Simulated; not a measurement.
`B[SiH2][CH2][InH2]` + `CCF` → `CC(F)[SiH2][CH2][InH2]` + BH₃  (formal exchange of groups at the Si–B bond)

Gas-phase electronic energies from the program, PBE0-D4/def2-TZVP geometries. CBS: MP2 limit from def2 TZ/QZ plus the TZ coupled-cluster correction, frozen cores. This one scheme is used for every species. Functionals use def2-TZVPP. B3LYP here is the variant with VWN-RPA as its local correlation; programs differ in this. def2 core potentials past Kr. For In outer-core shells are correlated without core-valence functions, which leaves a few kJ/mol of doubt a bond. Each species was taken in one conformer, which may not be the lowest. Close contacts that the SMILES don't draw, and that count in the energies: In···F 2.49 Å in `CC(F)[SiH2][CH2][InH2]`.

| level | ΔE (kJ/mol) | difference from CCSD(T)/CBS |
| --- | --- | --- |
| PBE-D4 | -15.7 | 15.0 |
| r2SCAN-D4 | -25.9 | 4.8 |
| PBE0-D4 | -17.9 | 12.8 |
| B3LYP-D4 | -29.6 | 1.1 |
| B2PLYP | -26.2 | 4.5 |
| r2SCAN | -23.5 | 7.2 |
| B3LYP | -17.8 | 12.9 |
| MP2/def2-TZVPP | -35.4 | -4.7 |
| CCSD/def2-TZVPP | -26.8 | 3.9 |
| HF/def2-QZVPP | -23.7 | 7.0 |
| CCSD(T)/CBS | -30.7 | 0 |

Largest T1 diagnostic among the species: 0.013.

In def2-TZVPP, CCSD(T) changes the Hartree–Fock value by −5.4 kJ/mol (the triples alone add −2.2 kJ/mol) and MP2 changes it by −11.8 kJ/mol. The D4 term adds −11.8 kJ/mol with B3LYP and −6.8 kJ/mol with PBE0; it sums over pairs of atoms, weighted by their polarisabilities, and B3LYP, whose exchange is more repulsive, gets the larger term.

CCSD(T)/CBS has its own doubt, a few kJ/mol and more with outer-core shells, so smaller differences from it don't rank the levels.

Wall-clock times of runs on species here (4 to 16 atoms): PBE-D4/def2-TZVPP single point (4 runs), 0.65 to 2.8 s each on 2 to 4 threads, plus one NVIDIA H100 GPU for one of the runs; PBE0-D4/def2-TZVP vibrational analysis (3 runs), 3.5 s to 1.9 min each on 2 threads, plus one NVIDIA H100 GPU for one of the runs. They ran on AMD EPYC 7B13 or AMD EPYC 7R13 (where recorded). Some hosts and some GPUs were shared with other jobs. The program was a development build.
